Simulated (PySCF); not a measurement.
## Excitation energy of Po²⁺ by level of theory

Po²⁺ [Xe] 4f14 5d10 6s2 6p2 (3P) → Po²⁺ [Xe] 4f14 5d10 6s2 6p1 7s1 (3P), as a difference of total energies. All numbers are calculated (PySCF 2.14, the spin-free X2C one-electron Hamiltonian (Gaussian nucleus), in aug-cc-pwCVTZ-DK3). Correlated levels: valence: [Xe] 4f14 5d10 frozen; valence and next inner shell: [Kr] 4d10 4f14 frozen. The calculations carry no spin-orbit coupling.

```tsv
method	excitation energy (eV)
UHF	11.642
LDA	11.464
r2SCAN	11.732
MP2 (valence)	11.618
SCS-MP2 (valence)	11.638
MP2 (valence and next inner shell)	11.659
SCS-MP2 (valence and next inner shell)	11.634
```

Estimate what PBE0 gives.

11.513 eV, closest to LDA among the rows shown.

Estimate what PBE gives.

11.289 eV, closest to LDA among the rows shown.

Spin-orbit coupling is strong in these open shells (close to jj coupling). The scalar numbers leave it out and a first-order estimate fails, so it can dominate the gap to the real levels.

The promoted electron is Rydberg-like, and one or two diffuse shells describe it only roughly, which tends to raise the upper state.
